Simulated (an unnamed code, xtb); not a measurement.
## Relative energy of two isomers of C4H3Cl2FO2

Structure X is `C=C(C(=O)O)C(F)(Cl)Cl`, a singlet and structure Y is `O=C(O)[C@H](F)C=C(Cl)Cl`, a singlet. Both are isolated molecules in the gas phase, relaxed with r2SCAN-D4/def2-SVP, each in the lowest conformer that the search found.

X (Å):

```xyz
12

C     0.3721    0.7537    1.4699
C     0.5394    0.5298    0.1572
C     0.6341    1.6389   -0.8392
C     0.6399   -0.8823   -0.3677
Cl    2.2273   -1.1553   -1.1512
Cl   -0.6937   -1.2289   -1.5120
F     0.5366   -1.7636    0.6486
O     0.7850    1.4932   -2.0272
O     0.5300    2.8499   -0.2548
H     0.3061   -0.0735    2.1793
H     0.3002    1.7765    1.8438
H     0.6026    3.4984   -0.9761
```

Y (Å):

```yaml
atoms:
  - { symbol: C, position_ang: [-1.8267, -0.6484, 1.9215] }
  - { symbol: C, position_ang: [-1.1495, 0.5772, 1.3023] }
  - { symbol: C, position_ang: [-1.2058, 0.5163, -0.1913] }
  - { symbol: C, position_ang: [-0.1994, 0.1343, -0.9907] }
  - { symbol: Cl, position_ang: [1.3543, -0.3444, -0.4014] }
  - { symbol: Cl, position_ang: [-0.3631, 0.0749, -2.7085] }
  - { symbol: F, position_ang: [-1.8137, 1.6947, 1.7385] }
  - { symbol: O, position_ang: [-2.8649, -0.6316, 2.5235] }
  - { symbol: O, position_ang: [-1.0916, -1.7488, 1.6865] }
  - { symbol: H, position_ang: [-1.5740, -2.4990, 2.0770] }
  - { symbol: H, position_ang: [-0.1021, 0.6057, 1.6529] }
  - { symbol: H, position_ang: [-2.1614, 0.7899, -0.6486] }
```

Quicker runs give these differences E(Y) − E(X): GFN2-xTB −3.5 kcal/mol; HF/STO-3G +7.8 kcal/mol (at GFN2-xTB geometries); r2SCAN-D4/def2-SVP//GFN2-xTB +5.5 kcal/mol.

**Question.** Estimate which is lower in electronic energy at CCSD(T)/def2-SVP + ΔMP2/def2-TZVPP, and by roughly how much.

**Answer.** The CCSD(T)/def2-SVP + ΔMP2/def2-TZVPP calculation puts structure X lower, by 2.9 kcal/mol.

How the difference moves with the method:

```
                             level            geometry  E(Y) − E(X) (kcal/mol)  departure from the last row (kcal/mol)  job, with rough time for the two
                          GFN2-xTB            GFN2-xTB                      −3.5                                    −6.4                      optimisation
                         HF/STO-3G            GFN2-xTB                      +7.8                                    +4.9              single point, 0.54 s
      r2SCAN-D4/def2-SVP//GFN2-xTB            GFN2-xTB                      +5.5                                    +2.6               single point, 4.2 s
                r2SCAN-D4/def2-SVP  r2SCAN-D4/def2-SVP                      +5.4                                    +2.5                optimisation, 59 s
                       HF/def2-SVP  r2SCAN-D4/def2-SVP                      +3.5                                    +0.6           part of the CCSD(T) run
                      MP2/def2-SVP  r2SCAN-D4/def2-SVP                      +4.8                                    +1.9           part of the CCSD(T) run
                  CCSD(T)/def2-SVP  r2SCAN-D4/def2-SVP                      +5.1                                    +2.2                      single point
CCSD(T)/def2-SVP + ΔMP2/def2-TZVPP  r2SCAN-D4/def2-SVP                      +2.9                                                     single point, 1.8 min
```

As drawn, both hold the same kinds of bond in the same numbers.

GFN2-xTB puts the two in the other order. The largest departure from CCSD(T)/def2-SVP + ΔMP2/def2-TZVPP is that of GFN2-xTB, 6.4 kcal/mol. The last row adds to CCSD(T) the change of the MP2 difference between the two basis sets, here −2.2 kcal/mol.

With thermal terms from frequencies at re-optimised GFN2-xTB minima (ideal gas, soft modes damped towards free rotors, one conformer each, 298.15 K, 1 atm): on the last row, ΔE + ΔZPE = +3.2, ΔH = +3.2, ΔG = +2.7 kcal/mol.

The correlated steps freeze 17 core orbitals. Mirror images aren't counted in ΔG. Codes used: unnamed code, xtb 6.7.1; the last row on 4 threads of Arm Neoverse V1 on a shared host.

Wall-clock times with 12 atoms in the input: unnamed code (10 runs), 0.26 to 44 s each. They ran on 4 threads of Arm Neoverse V1. Each time covers all that its run computed. The machines were shared, so the times are rough. The unnamed code was a development build.
